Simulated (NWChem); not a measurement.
Species: C2H9AlO; SMILES of its parts COC.[AlH3]

```xyz
13

Al    -0.0194     1.5554     0.0000
H      0.7219     1.8891    -1.3931
H      0.7219     1.8891     1.3931
H     -1.6368     1.5975     0.0000
C     -0.0645    -1.1647     1.2021
O      0.2555    -0.4506     0.0000
C     -0.0645    -1.1647    -1.2021
H     -1.1576    -1.3559     1.2652
H      0.2544    -0.5262     2.0460
H      0.4903    -2.1255     1.2215
H      0.4903    -2.1255    -1.2215
H     -1.1576    -1.3559    -1.2652
H      0.2544    -0.5262    -2.0460
```
Atoms are numbered in this order, from 1.

Results from NWChem. Structure relaxed at the PBE-D3(BJ)/def2-SVP level. Ions are spin-unrestricted doublets at the neutral geometry; other ion states weren't tried.

For level M06-2X/def2-SVP:

```
Quantity                               Value
-------------------------------------  -----
vertical ionisation energy, ΔSCF (eV)   9.84
−ε(HOMO) (eV)                           8.51
```

Estimate the same quantities for level r2SCAN/def2-SVP.

The vertical ionisation energy, ΔSCF (eV) comes out as 9.47 and the −ε(HOMO) (eV) is 6.39.
